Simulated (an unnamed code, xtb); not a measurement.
## Relative energy of two isomers of C4H3F3S

Structure I is `FC(F)(F)CC=C=S`, a singlet and structure II is `FC1=CS[C@@H](F)[C@@H]1F`, a singlet. Both are isolated molecules in the gas phase, relaxed with PBE-D3(BJ)/def2-SVP; the shapes shown needn't be the lowest conformers.

I (Å):

```xyz
11

C    -0.3128   -2.0028   -0.9986
C    -1.5271   -1.3041   -0.3994
C    -1.7592   -1.6773    1.0428
C    -1.7666   -0.8118    2.0464
F    -0.1794   -1.6854   -2.3083
F     0.8308   -1.6565   -0.3717
F    -0.4326   -3.3516   -0.9161
S    -1.7861    0.2195    3.2300
H    -2.3982   -1.5879   -1.0281
H    -1.3758   -0.2138   -0.5142
H    -1.9299   -2.7419    1.2837
```

II (Å):

```yaml
atoms:
  - { symbol: C, position_ang: [-1.4031, 0.4892, -1.0798] }
  - { symbol: C, position_ang: [-0.2178, -0.1566, -1.0834] }
  - { symbol: C, position_ang: [-2.0550, -1.6076, -0.0184] }
  - { symbol: C, position_ang: [-2.5957, -0.3314, -0.6956] }
  - { symbol: F, position_ang: [-1.5824, 1.7698, -1.4296] }
  - { symbol: F, position_ang: [-2.1211, -1.4686, 1.3495] }
  - { symbol: F, position_ang: [-3.3461, -0.6690, -1.8201] }
  - { symbol: S, position_ang: [-0.3008, -1.8423, -0.5581] }
  - { symbol: H, position_ang: [0.7441, 0.2773, -1.3883] }
  - { symbol: H, position_ang: [-2.6508, -2.4892, -0.3341] }
  - { symbol: H, position_ang: [-3.2624, 0.1902, 0.0267] }
```

Quicker runs give these differences E(II) − E(I): GFN2-xTB −37.5 kJ/mol; HF/STO-3G −114.8 kJ/mol (at GFN2-xTB geometries); r2SCAN-D4/def2-SVP +58.6 kJ/mol (at GFN2-xTB geometries).

Problem. Estimate which is lower in electronic energy at CCSD(T)/def2-SVP + ΔMP2/def2-TZVPP, and by roughly how much.

Solution. The CCSD(T)/def2-SVP + ΔMP2/def2-TZVPP calculation puts structure I lower, by 33.2 kJ/mol.

How the difference moves with the method:

```json
{"level": "GFN2-xTB", "geometry": "GFN2-xTB", "E(II) − E(I) (kJ/mol)": "−37.5", "departure from the last row (kJ/mol)": "−70.7", "job, with rough time for the two": "optimisation"}
{"level": "HF/STO-3G", "geometry": "GFN2-xTB", "E(II) − E(I) (kJ/mol)": "−114.8", "departure from the last row (kJ/mol)": "−147.9", "job, with rough time for the two": "single point, 0.36 s"}
{"level": "r2SCAN-D4/def2-SVP", "geometry": "GFN2-xTB", "E(II) − E(I) (kJ/mol)": "+58.6", "departure from the last row (kJ/mol)": "+25.5", "job, with rough time for the two": "single point, 3.7 s"}
{"level": "PBE-D3(BJ)/def2-SVP", "geometry": "PBE-D3(BJ)/def2-SVP", "E(II) − E(I) (kJ/mol)": "+44.7", "departure from the last row (kJ/mol)": "+11.5", "job, with rough time for the two": "optimisation, 22 s"}
{"level": "HF/def2-SVP", "geometry": "PBE-D3(BJ)/def2-SVP", "E(II) − E(I) (kJ/mol)": "+66.1", "departure from the last row (kJ/mol)": "+32.9", "job, with rough time for the two": "part of the CCSD(T) run"}
{"level": "MP2/def2-SVP", "geometry": "PBE-D3(BJ)/def2-SVP", "E(II) − E(I) (kJ/mol)": "+71.1", "departure from the last row (kJ/mol)": "+38.0", "job, with rough time for the two": "part of the CCSD(T) run"}
{"level": "CCSD(T)/def2-SVP", "geometry": "PBE-D3(BJ)/def2-SVP", "E(II) − E(I) (kJ/mol)": "+66.1", "departure from the last row (kJ/mol)": "+33.0", "job, with rough time for the two": "single point"}
{"level": "CCSD(T)/def2-SVP + ΔMP2/def2-TZVPP", "geometry": "PBE-D3(BJ)/def2-SVP", "E(II) − E(I) (kJ/mol)": "+33.2", "departure from the last row (kJ/mol)": "", "job, with rough time for the two": "single point, 66 s"}
```

As drawn, II has 2 C–S in place of 1 C=S. Structure I has no ring, II a 5-membered ring.

GFN2-xTB, HF/STO-3G put the two in the other order. The largest departure from CCSD(T)/def2-SVP + ΔMP2/def2-TZVPP is that of HF/STO-3G, 147.9 kJ/mol. The last row adds to CCSD(T) the change of the MP2 difference between the two basis sets, here −33.0 kJ/mol, a large step that makes the value less sure.

With thermal terms from frequencies at re-optimised GFN2-xTB minima (ideal gas, soft modes damped towards free rotors, one conformer each, 298.15 K, 1 atm): on the last row, ΔE + ΔZPE = +37.7, ΔH = +34.9, ΔG = +42.3 kJ/mol.

The correlated steps freeze 12 core orbitals. Mirror images aren't counted in ΔG. Programs: unnamed code, xtb 6.7.1; the last row on 4 threads of Arm Neoverse V1 on a shared host.

Wall time of the runs with 11 atoms in the input: unnamed code (10 runs), 0.18 to 26 s each. They ran on 4 threads of Arm Neoverse V1. The times give a sense of scale. The machines were shared with other jobs. The unnamed code was a development build.
